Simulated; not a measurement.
Species: Hg9+. Configuration: [Kr] 4d10 4f14 5s1 5p6 5d3 6d1 (not the ground configuration).

All-electron calculation, Dirac Kohn-Sham, PBE, spin-unpolarised, spherical densities, finite nucleus; open shells fill j = l - 1/2 first; Fermi nuclear charge, rms radius 5.4648 fm. Program: a radial shooting solver on a logarithmic mesh with Libxc functionals.

Energy parts (hartree):
total: -19628.1664
kinetic: 22630.5521
electron-nucleus: -49080.6852
Hartree: 7189.3688
exchange-correlation: -367.4021

Orbitals (lengths in bohr, moments of r in powers of bohr):
| orbital | occ. | eigenvalue (hartree) | <r^2> | <1/r> |
|---|---|---|---|---|
| 1s1/2 | 2 | -3056.231 | 0.0003810 | 97.50 |
| 2s1/2 | 2 | -546.3179 | 0.005741 | 24.02 |
| 2p1/2 | 2 | -524.5844 | 0.004053 | 23.98 |
| 2p3/2 | 4 | -453.0079 | 0.005239 | 19.41 |
| 3s1/2 | 2 | -134.2557 | 0.03724 | 8.816 |
| 3p1/2 | 2 | -124.4294 | 0.03391 | 8.731 |
| 3p3/2 | 4 | -108.5698 | 0.04029 | 7.538 |
| 3d3/2 | 4 | -92.24599 | 0.03084 | 7.437 |
| 3d5/2 | 6 | -88.84634 | 0.03258 | 7.167 |
| 4s1/2 | 2 | -34.20842 | 0.1797 | 3.737 |
| 4p1/2 | 2 | -29.98545 | 0.1829 | 3.628 |
| 4p3/2 | 4 | -26.14925 | 0.2148 | 3.216 |
| 4d3/2 | 4 | -19.23058 | 0.2251 | 3.017 |
| 4d5/2 | 6 | -18.51349 | 0.2362 | 2.923 |
| 4f5/2 | 6 | -9.59509 | 0.2678 | 2.574 |
| 4f7/2 | 8 | -9.43825 | 0.2747 | 2.538 |
| 5s1/2 | 1 | -10.04813 | 0.8468 | 1.583 |
| 5p1/2 | 2 | -8.58022 | 0.9488 | 1.480 |
| 5p3/2 | 4 | -7.79997 | 1.100 | 1.345 |
| 5d3/2 | 3 | -5.61586 | 1.459 | 1.149 |
| 5d5/2 | 0 | -5.49729 | 1.518 | 1.123 |
| 6s1/2 | 0 | -4.33429 | 3.306 | 0.7758 |
| 6p1/2 | 0 | -3.81960 | 3.833 | 0.7186 |
| 6p3/2 | 0 | -3.59834 | 4.297 | 0.6715 |
| 6d3/2 | 1 | -2.82909 | 5.846 | 0.5786 |
| 6d5/2 | 0 | -2.79268 | 6.004 | 0.5702 |

The highest occupied level is 6d3/2 at -76.983 eV. The configuration is held as typed, so some empty levels lie below it. The density falls to 0.001 e/bohr^3 at r = 3.42 bohr. Summed over all electrons, <r^2> = 25.74 bohr^2, which gives a Langevin (diamagnetic) susceptibility term of -20.4 x 10^-6 cm^3/mol. The electron density at the nucleus is 2.322e+06 e/bohr^3.

The run behind this took 0.21 s on one thread (processor not recorded).
